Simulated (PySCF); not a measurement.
Isomers of C5H16Si2, from PBE0-D3(BJ)/def2-SVP geometry optimisation, gas phase (PySCF 2.14.0). One conformer each, no zero-point energy, no frequencies.

Question: Which is lowest in electronic energy at this level?
A. `[CH3:1][CH2:2][C@H:3]([CH3:4])[SiH2:5][CH2:6][SiH3:7]` with C1–C2–C3–C4 -63°, C2–C3–Si5–C6 51°, C3–Si5–C6–Si7 58°: A = 2233, B = 935.2, C = 848.8 MHz, dipole 0.74 D
B. `[CH3:1][CH2:2][CH2:3][CH2:4][CH2:5][SiH2:6][SiH3:7]` with C1–C2–C3–C4 180°, C2–C3–C4–C5 180°, C3–C4–C5–Si6 180°, C4–C5–Si6–Si7 -56°: A = 3481, B = 540.1, C = 488.2 MHz, dipole 1.10 D
C. `[CH3:1][CH2:2][CH2:3][SiH2:4][CH2:5][CH2:6][SiH3:7]` with C1–C2–C3–Si4 -179°, C2–C3–Si4–C5 180°, C3–Si4–C5–C6 171°, Si4–C5–C6–Si7 64°: A = 5547, B = 514.0, C = 492.1 MHz, dipole 1.43 D
D. `CC(C)(C)C([SiH3])[SiH3]`: A = 1854, B = 1484, C = 1036 MHz, dipole 1.30 D
E. `[CH3:1][CH:2]([CH3:3])[SiH2:4][CH2:5][CH2:6][SiH3:7]` with C1–C2–Si4–C5 180°, C2–Si4–C5–C6 57°, Si4–C5–C6–Si7 179°: A = 3472, B = 660.4, C = 612.3 MHz, dipole 0.79 D

Answer: A. That is `[SiH2](C[SiH3])[C@H](CC)C`, 4.5 kcal/mol below the next.

| SMILES | mapped SMILES | E (Eh) | relative (kcal/mol) | relative (kJ/mol) | dipole (D) |
| --- | --- | --- | --- | --- | --- |
| CC[C@H](C)[SiH2]C[SiH3] | [CH3:1][CH2:2][C@H:3]([CH3:4])[SiH2:5][CH2:6][SiH3:7] | -778.35734 | 0.0 | 0.0 | 0.74 |
| CC(C)[SiH2]CC[SiH3] | [CH3:1][CH:2]([CH3:3])[SiH2:4][CH2:5][CH2:6][SiH3:7] | -778.35012 | 4.5 | 19.0 | 0.79 |
| CCC[SiH2]CC[SiH3] | [CH3:1][CH2:2][CH2:3][SiH2:4][CH2:5][CH2:6][SiH3:7] | -778.34979 | 4.7 | 19.8 | 1.43 |
| CCCCC[SiH2][SiH3] | [CH3:1][CH2:2][CH2:3][CH2:4][CH2:5][SiH2:6][SiH3:7] | -778.34930 | 5.0 | 21.1 | 1.10 |
| CC(C)(C)C([SiH3])[SiH3] | [CH3:1][C:2]([CH3:3])([CH3:4])[CH:5]([SiH3:6])[SiH3:7] | -778.34516 | 7.6 | 32.0 | 1.30 |

As drawn, the highest has a quaternary carbon, which the lowest lacks.

Time and hardware: 5 timed runs behind this (PBE0-D3(BJ)/def2-SVP geometry optimisation; inputs of 23 atoms) took 1.7 to 8.2 min of wall time each (median 5.3 min), on one thread of various Arm Neoverse and Intel Xeon processors. The hosts were shared, so the times are rough.
